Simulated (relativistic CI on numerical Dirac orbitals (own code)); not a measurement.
**Fr52+: q coefficients and field-shift factors**

Computed by Dirac-Coulomb-Breit CI, orbitals from a KLI potential per configuration, derivatives by finite differences, unscaled Slater integrals, QED left out (own radial code, finite nucleus).

CI space (outside the closed core [Ar] 3d10): 4s2.4p5, 4s.4p6, 4s2.4p4.4d, 4s2.4p4.4f, 4s.4p5.4d, 4s.4p5.4f. Double excitations out of closed p, d and f shells are left out; levels of such configurations are missing from the list, as are those of other unlisted configurations, and high levels can miss mixing partners.

With x = (α/α₀)² − 1 an excitation energy changes as ω = ω₀ + qx; K = 2q/ω₀ is the relative enhancement. Terms are leading LS components, so labels can repeat. The field-shift factor is F = δν/δ⟨r²⟩ for the transition from the lowest level.

Lowest level 4s2.4p5 2P°_3/2.

```csv
Level,ω₀ (cm⁻¹),q (cm⁻¹),F (GHz/fm²)
4s2.4p4.4d 4D_3/2,1597182,95190,41.8
4s2.4p4.4d 4D_5/2,1627988,107400,41.3
4s2.4p4.4d 4P_1/2,1633563,109600,7.94
4s2.4p4.4d 2F_7/2,1646542,95220,39.6
4s2.4p4.4d 2D_3/2,1738381,104700,42.3
4s2.4p5 2P°_1/2,1802045,2.394e+06,-820
4s2.4p4.4d 2F_7/2,1977320,481500,59.2
4s2.4p4.4d 4F_9/2,1985989,479500,58.4
4s2.4p4.4d 2P_1/2,2030425,525700,-104
4s2.4p4.4d 2D_5/2,2128120,485200,64.1
4s2.4p4.4d 2P_3/2,2189249,503600,55.9
4s2.4p4.4d 2D_5/2,2224735,510700,47.8
4s.4p6 2S_1/2,3000706,2.606e+06,-7110
4s2.4p4.4d 4D_1/2,3346890,2.494e+06,-809
4s2.4p4.4d 4F_3/2,3399840,2.497e+06,-771
4s2.4p4.4d 4F_5/2,3437004,2.486e+06,-772
4s2.4p4.4d 2G_7/2,3447295,2.486e+06,-774
4s2.4p4.4d 2D_5/2,3632330,2.47e+06,-755
4s2.4p4.4d 2P_3/2,3637953,2.487e+06,-756
4s2.4p4.4d 2S_1/2,3655227,2.505e+06,-1530
4s2.4p4.4d 4D_7/2,3749821,2.877e+06,-751
4s2.4p4.4d 2P_3/2,3797907,2.876e+06,-747
4s2.4p4.4d 2G_9/2,3815148,2.876e+06,-754
```

At this charge energies of transitions that change n are usually good to better than 1 %, and those within a shell (Δn = 0) to a few per cent.

(1) Which transition from the lowest level has the largest |K|?

Results:

(1) 4s2.4p5 2P°_1/2 at 1802045 cm⁻¹, K = 2.66.
